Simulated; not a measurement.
## Nudged elastic band run: C2H10OSi

input.yaml

```yaml
crystal:
  periodic: [false, false, false]
  atoms:
    - { symbol: Si, position_ang: [0.050827, 0.602783, 0.145448] }
    - { symbol: C, position_ang: [1.03812, -0.969169, 0.436765] }
    - { symbol: O, position_ang: [-0.433672, 0.736482, -1.44853] }
    - { symbol: C, position_ang: [-1.342017, -0.116154, -2.099233] }
    - { symbol: H, position_ang: [0.885738, 1.804044, 0.40877] }
    - { symbol: H, position_ang: [-1.152234, 0.618849, 1.040415] }
    - { symbol: H, position_ang: [1.320647, 0.929739, 3.499953] }
    - { symbol: H, position_ang: [0.684913, 1.335461, 3.397136] }
    - { symbol: H, position_ang: [1.397842, -1.016078, 1.478218] }
    - { symbol: H, position_ang: [1.915808, -1.007775, -0.229494] }
    - { symbol: H, position_ang: [0.428713, -1.869321, 0.253202] }
    - { symbol: H, position_ang: [-0.949819, -1.146635, -2.20127] }
    - { symbol: H, position_ang: [-1.532255, 0.272765, -3.112442] }
    - { symbol: H, position_ang: [-2.312811, -0.174789, -1.569239] }
basis:
  gaussian: { orbitals: def2-SVP }
hamiltonian:
  xc: b3lyp
  dispersion: d4
neb:
  order_check: false
  images: 7
  f_tol: 0.05
  max_iterations: 60
  final_atoms:
    - { symbol: Si, position_ang: [-0.49668549, 1.75359373, 0.21636366] }
    - { symbol: C, position_ang: [1.73409217, -1.40990888, 1.06170965] }
    - { symbol: O, position_ang: [-0.31245649, 0.60093912, -0.97633349] }
    - { symbol: C, position_ang: [-1.34830856, -0.22417536, -1.45774236] }
    - { symbol: H, position_ang: [0.84643662, 2.34396147, 0.44264569] }
    - { symbol: H, position_ang: [-1.45356972, 2.81673368, -0.22039779] }
    - { symbol: H, position_ang: [1.50629237, -0.86134532, 1.98775491] }
    - { symbol: H, position_ang: [-1.02127516, 1.14379736, 1.47718919] }
    - { symbol: H, position_ang: [1.30295375, -2.41986831, 1.12455178] }
    - { symbol: H, position_ang: [2.8250322, -1.48623577, 0.94341041] }
    - { symbol: H, position_ang: [1.30351133, -0.87616882, 0.20288492] }
    - { symbol: H, position_ang: [-0.93602085, -0.89400729, -2.22949762] }
    - { symbol: H, position_ang: [-2.16615216, 0.3649128, -1.9165802] }
    - { symbol: H, position_ang: [-1.78405, -0.85202641, -0.65625976] }
  initial_path:
    images:
      - { positions_ang: [[0.050827, 0.602783, 0.145448], [1.03812, -0.969169, 0.436765], [-0.433672, 0.736482, -1.44853], [-1.342017, -0.116154, -2.099233], [0.885738, 1.804044, 0.40877], [-1.152234, 0.618849, 1.040415], [1.320647, 0.929739, 3.499953], [0.684913, 1.335461, 3.397136], [1.397842, -1.016078, 1.478218], [1.915808, -1.007775, -0.229494], [0.428713, -1.869321, 0.253202], [-0.949819, -1.146635, -2.20127], [-1.532255, 0.272765, -3.112442], [-2.312811, -0.174789, -1.569239]] }
      - { positions_ang: [[0.04121134, 0.66462998, 0.20088289], [1.07146072, -0.94884137, 0.56660774], [-0.42239338, 0.72914097, -1.38969209], [-1.34692033, -0.09648456, -2.04424857], [0.90082609, 1.83047047, 0.32918201], [-1.17355083, 0.62233677, 1.04806333], [1.23309225, 0.74959411, 3.07822885], [0.67502855, 1.2718318, 3.07848469], [1.24456382, -1.14335493, 1.54658053], [1.99842666, -0.94172392, 0.09467632], [0.58871725, -1.77475214, 0.20219483], [-0.94492155, -1.10370613, -2.21158782], [-1.58015541, 0.33996308, -3.01730803], [-2.28558517, -0.19890214, -1.48236569]] }
      - { positions_ang: [[0.03159569, 0.72647696, 0.25631779], [1.10480143, -0.92851375, 0.69645049], [-0.41111476, 0.72179995, -1.33085418], [-1.35182367, -0.07681511, -1.98926415], [0.91591419, 1.85689693, 0.24959402], [-1.19486766, 0.62582454, 1.05571165], [1.1455375, 0.56944923, 2.6565047], [0.66514409, 1.20820261, 2.75983339], [1.09128565, -1.27063186, 1.61494307], [2.08104531, -0.87567284, 0.41884663], [0.74872149, -1.68018327, 0.15118766], [-0.94002409, -1.06077726, -2.22190563], [-1.62805582, 0.40716116, -2.92217405], [-2.25835935, -0.22301528, -1.39549239]] }
      - { positions_ang: [[0.02198003, 0.78832394, 0.31175268], [1.13814215, -0.90818612, 0.82629323], [-0.39983614, 0.71445892, -1.27201627], [-1.356727, -0.05714567, -1.93427972], [0.93100228, 1.8833234, 0.17000603], [-1.2161845, 0.6293123, 1.06335998], [1.05798275, 0.38930434, 2.23478055], [0.65525964, 1.14457341, 2.44118208], [0.93800747, -1.39790879, 1.6833056], [2.16366397, -0.80962175, 0.74301695], [0.90872574, -1.58561441, 0.10018048], [-0.93512664, -1.0178484, -2.23222345], [-1.67595622, 0.47435924, -2.82704008], [-2.23113352, -0.24712842, -1.30861908]] }
      - { positions_ang: [[0.01236437, 0.85017092, 0.36718758], [1.17148287, -0.88785849, 0.95613598], [-0.38855753, 0.70711789, -1.21317836], [-1.36163034, -0.03747623, -1.87929529], [0.94609037, 1.90974987, 0.09041804], [-1.23750133, 0.63280007, 1.07100831], [0.970428, 0.20915946, 1.81305641], [0.64537519, 1.08094421, 2.12253077], [0.78472929, -1.52518572, 1.75166814], [2.24628263, -0.74357067, 1.06718727], [1.06872998, -1.49104554, 0.04917331], [-0.93022918, -0.97491953, -2.24254126], [-1.72385663, 0.54155732, -2.7319061], [-2.20390769, -0.27124156, -1.22174577]] }
      - { positions_ang: [[-0.11489809, 1.07602662, 0.3294816], [1.31213519, -1.01837109, 0.98252939], [-0.36953227, 0.6805732, -1.15396714], [-1.35829989, -0.08415101, -1.77390706], [0.92117693, 2.01830277, 0.17847495], [-1.29151843, 1.17878348, 0.74815678], [1.10439409, -0.05846674, 1.85673103], [0.2287126, 1.0966575, 1.96119538], [0.91428541, -1.74885636, 1.59488905], [2.39097002, -0.92923695, 1.03624305], [1.12742532, -1.33732636, 0.08760122], [-0.9316771, -0.95469147, -2.23928035], [-1.83443051, 0.49739619, -2.52807463], [-2.09894327, -0.41643777, -1.08037427]] }
      - { positions_ang: [[-0.24216056, 1.30188232, 0.29177562], [1.45278752, -1.14888369, 1.00892281], [-0.35050701, 0.6540285, -1.09475593], [-1.35496945, -0.13082579, -1.66851883], [0.8962635, 2.12685567, 0.26653187], [-1.34553552, 1.72476688, 0.42530526], [1.23836018, -0.32609293, 1.90040566], [-0.18794999, 1.11237079, 1.79985998], [1.04384152, -1.97252701, 1.43810996], [2.53565741, -1.11490322, 1.00529884], [1.18612066, -1.18360718, 0.12602912], [-0.93312502, -0.93446341, -2.23601944], [-1.94500439, 0.45323506, -2.32424315], [-1.99397885, -0.56163399, -0.93900277]] }
      - { positions_ang: [[-0.36942302, 1.52773803, 0.25406964], [1.59343984, -1.27939628, 1.03531623], [-0.33148175, 0.62748381, -1.03554471], [-1.351639, -0.17750058, -1.56313059], [0.87135006, 2.23540857, 0.35458878], [-1.39955262, 2.27075028, 0.10245373], [1.37232627, -0.59371912, 1.94408029], [-0.60461258, 1.12808407, 1.63852458], [1.17339764, -2.19619766, 1.28133087], [2.6803448, -1.3005695, 0.97435462], [1.24481599, -1.029888, 0.16445702], [-0.93457294, -0.91423535, -2.23275853], [-2.05557828, 0.40907393, -2.12041167], [-1.88901443, -0.7068302, -0.79763126]] }
      - { positions_ang: [[-0.49668549, 1.75359373, 0.21636366], [1.73409217, -1.40990888, 1.06170965], [-0.31245649, 0.60093912, -0.97633349], [-1.34830856, -0.22417536, -1.45774236], [0.84643662, 2.34396147, 0.44264569], [-1.45356972, 2.81673368, -0.22039779], [1.50629237, -0.86134532, 1.98775491], [-1.02127516, 1.14379736, 1.47718919], [1.30295375, -2.41986831, 1.12455178], [2.8250322, -1.48623577, 0.94341041], [1.30351133, -0.87616882, 0.20288492], [-0.93602085, -0.89400729, -2.22949762], [-2.16615216, 0.3649128, -1.9165802], [-1.78405, -0.85202641, -0.65625976]] }
```

Command:

```bash
$ dft run input.yaml --threads 2 --pin off --max-ram 3072MiB --backend cpu --events-out ev --progress --plain --runs-dir out
```

Output, in part (warnings, iteration lines, the closing report on the highest movable image, with atoms numbered from 0):

```
NEB end point (image 0): max|allowed force component| = 2.429e-2 eV/Å (the criterion of neb.relax_end_points is 1.000e-2)
NEB end point (image 8): max|allowed force component| = 2.267e-2 eV/Å (the criterion of neb.relax_end_points is 1.000e-2)
NEB iter   1: max|band force component| = 1.072e1 eV/Å  barrier→ = 5.1247 eV  barrier← = 5.4796 eV  Δτ_max = 0.2000 Å  (213 SCF iters)
NEB iter   2: max|band force component| = 4.203e0 eV/Å  barrier→ = 2.4591 eV  barrier← = 2.8140 eV  Δτ_max = 0.2000 Å  (183 SCF iters)
NEB iter   3: max|band force component| = 2.631e0 eV/Å  barrier→ = 2.9291 eV  barrier← = 3.2840 eV  Δτ_max = 0.2000 Å  (178 SCF iters)
NEB iter   4: max|band force component| = 1.364e0 eV/Å  barrier→ = 3.3462 eV  barrier← = 3.7011 eV  Δτ_max = 0.1942 Å  (177 SCF iters)
NEB iter   5: max|band force component| = 4.099e0 eV/Å  barrier→ = 3.2033 eV  barrier← = 3.5583 eV  Δτ_max = 0.1020 Å  (170 SCF iters)
NEB iter   6: max|band force component| = 1.619e0 eV/Å  barrier→ = 2.8343 eV  barrier← = 3.1892 eV  Δτ_max = 0.2000 Å  (171 SCF iters)
NEB iter   7: max|band force component| = 1.468e0 eV/Å  barrier→ = 2.6233 eV  barrier← = 2.9782 eV  Δτ_max = 0.1023 Å  (171 SCF iters)
NEB iter   8: max|band force component| = 9.380e-1 eV/Å  barrier→ = 2.1559 eV  barrier← = 2.5108 eV  Δτ_max = 0.1018 Å  (165 SCF iters)
NEB iter   9: max|band force component| = 9.894e-1 eV/Å  barrier→ = 1.8871 eV  barrier← = 2.2420 eV  Δτ_max = 0.0502 Å  (167 SCF iters)
NEB iter  10: max|band force component| = 5.942e-1 eV/Å  barrier→ = 1.7527 eV  barrier← = 2.1076 eV  Δτ_max = 0.0502 Å  (166 SCF iters)
NEB iter  11: max|band force component| = 9.878e-1 eV/Å  barrier→ = 1.6493 eV  barrier← = 2.0043 eV  CI = image 4  Δτ_max = 0.1006 Å  (165 SCF iters)
NEB iter  12: max|band force component| = 9.301e-1 eV/Å  barrier→ = 1.7626 eV  barrier← = 2.1175 eV  CI = image 4  Δτ_max = 0.2000 Å  (164 SCF iters)
NEB iter  13: max|band force component| = 1.262e0 eV/Å  barrier→ = 2.4524 eV  barrier← = 2.8073 eV  CI = image 4  Δτ_max = 0.2000 Å  (168 SCF iters)
NEB iter  14: max|band force component| = 9.397e-1 eV/Å  barrier→ = 2.7182 eV  barrier← = 3.0731 eV  CI = image 4  Δτ_max = 0.2000 Å  (164 SCF iters)
NEB iter  15: max|band force component| = 1.510e0 eV/Å  barrier→ = 2.9333 eV  barrier← = 3.2882 eV  CI = image 4  Δτ_max = 0.1019 Å  (174 SCF iters)
NEB iter  16: max|band force component| = 1.121e0 eV/Å  barrier→ = 2.8262 eV  barrier← = 3.1811 eV  CI = image 4  Δτ_max = 0.0996 Å  (163 SCF iters)
NEB iter  17: max|band force component| = 5.467e-1 eV/Å  barrier→ = 2.7948 eV  barrier← = 3.1497 eV  CI = image 4  Δτ_max = 0.0852 Å  (164 SCF iters)
NEB iter  18: max|band force component| = 2.386e-1 eV/Å  barrier→ = 2.7805 eV  barrier← = 3.1354 eV  CI = image 4  Δτ_max = 0.0768 Å  (164 SCF iters)
NEB iter  19: max|band force component| = 1.990e-1 eV/Å  barrier→ = 2.7708 eV  barrier← = 3.1257 eV  CI = image 4  Δτ_max = 0.1293 Å  (164 SCF iters)
NEB iter  20: max|band force component| = 1.708e-1 eV/Å  barrier→ = 2.7552 eV  barrier← = 3.1101 eV  CI = image 4  Δτ_max = 0.1969 Å  (161 SCF iters)
NEB iter  21: max|band force component| = 2.423e-1 eV/Å  barrier→ = 2.7363 eV  barrier← = 3.0912 eV  CI = image 4  Δτ_max = 0.0996 Å  (161 SCF iters)
NEB iter  22: max|band force component| = 2.389e-1 eV/Å  barrier→ = 2.7245 eV  barrier← = 3.0794 eV  CI = image 4  Δτ_max = 0.0999 Å  (160 SCF iters)
NEB iter  23: max|band force component| = 1.850e-1 eV/Å  barrier→ = 2.7143 eV  barrier← = 3.0692 eV  CI = image 4  Δτ_max = 0.0996 Å  (160 SCF iters)
NEB iter  24: max|band force component| = 1.501e-1 eV/Å  barrier→ = 2.7072 eV  barrier← = 3.0621 eV  CI = image 4  Δτ_max = 0.0999 Å  (159 SCF iters)
NEB iter  25: max|band force component| = 1.578e-1 eV/Å  barrier→ = 2.7041 eV  barrier← = 3.0591 eV  CI = image 4  Δτ_max = 0.0498 Å  (162 SCF iters)
NEB iter  26: max|band force component| = 7.989e-2 eV/Å  barrier→ = 2.7047 eV  barrier← = 3.0596 eV  CI = image 4  Δτ_max = 0.0498 Å  (165 SCF iters)
NEB iter  27: max|band force component| = 9.410e-2 eV/Å  barrier→ = 2.7032 eV  barrier← = 3.0581 eV  CI = image 4  Δτ_max = 0.0249 Å  (168 SCF iters)
NEB iter  28: max|band force component| = 2.871e-2 eV/Å  barrier→ = 2.7030 eV  barrier← = 3.0579 eV  CI = image 4  Δτ_max = 0.0000 Å  (340 SCF iters)
Total energy: -12154.67477035 eV, -446.6760590757 hartree
Atom 0 at     0.028470     1.019785     0.526071 Å, force    -0.002871     0.006552    -0.014132 eV/Å
Atom 1 at     1.012431    -0.944841     0.784159 Å, force    -0.003441     0.015060     0.009788 eV/Å
Atom 2 at    -0.110801     0.727620    -1.138159 Å, force     0.021324     0.013587     0.012458 eV/Å
Atom 3 at    -1.061367    -0.107258    -1.736155 Å, force    -0.019780    -0.018404    -0.010051 eV/Å
Atom 4 at     0.971040     2.155572     0.427339 Å, force    -0.000138     0.000348    -0.003368 eV/Å
Atom 5 at    -1.405920     0.971275     0.930345 Å, force    -0.001573    -0.002960     0.002171 eV/Å
Atom 6 at     0.731901     0.045495     1.668462 Å, force     0.007647    -0.021179    -0.002744 eV/Å
Atom 7 at     0.374511     1.008119     2.198290 Å, force    -0.000188     0.000782     0.006729 eV/Å
Atom 8 at     1.472521    -1.438764     1.659091 Å, force    -0.000505     0.001291     0.001707 eV/Å
Atom 9 at     1.780653    -0.814931     0.011289 Å, force     0.001754     0.000969    -0.003339 eV/Å
Atom 10 at     0.202025    -1.591355     0.421271 Å, force    -0.006053     0.000362    -0.001333 eV/Å
Atom 11 at    -0.668178    -1.132234    -1.886058 Å, force     0.001449     0.002962     0.000154 eV/Å
Atom 12 at    -1.334878     0.290853    -2.727999 Å, force     0.000867     0.000499     0.001872 eV/Å
Atom 13 at    -1.992607    -0.189134    -1.138247 Å, force     0.001508     0.000130     0.000088 eV/Å
Dipole moment:    -0.019326    -0.391232     0.019267 e Å
```

It converged. Neighbouring images differ by up to 2.7 eV, so the band resolves the path poorly. A vibrational analysis at the climbing image gives one clearly imaginary mode, 1409i cm⁻¹: a first-order saddle point. The orbitals stay closed-shell, which can raise the energy where a bond breaks towards radicals; this wasn't checked here.

Final band (atoms are numbered from 1 in the order of the input):

```csv
image,path coordinate (Å),energy (kJ/mol),Si1–C2 (Å),H7–H8 (Å),Si1–H8 (Å)
0,0.00,0.0,1.88,0.76,3.39
1,0.78,2.3,1.88,0.76,3.06
2,1.57,20.0,1.89,0.76,2.62
3,2.35,89.5,1.95,0.78,2.12
4,3.13,260.8,2.21,1.16,1.71
5,4.89,4.6,3.27,1.72,1.49
6,6.64,-27.9,4.01,2.62,1.49
7,8.40,-31.4,4.04,3.11,1.49
8,10.16,-34.2,3.96,3.27,1.50
```

The run took 8.6 min on 2 threads of Arm Neoverse V1, with other jobs on the host, peak memory 0.25 GiB.
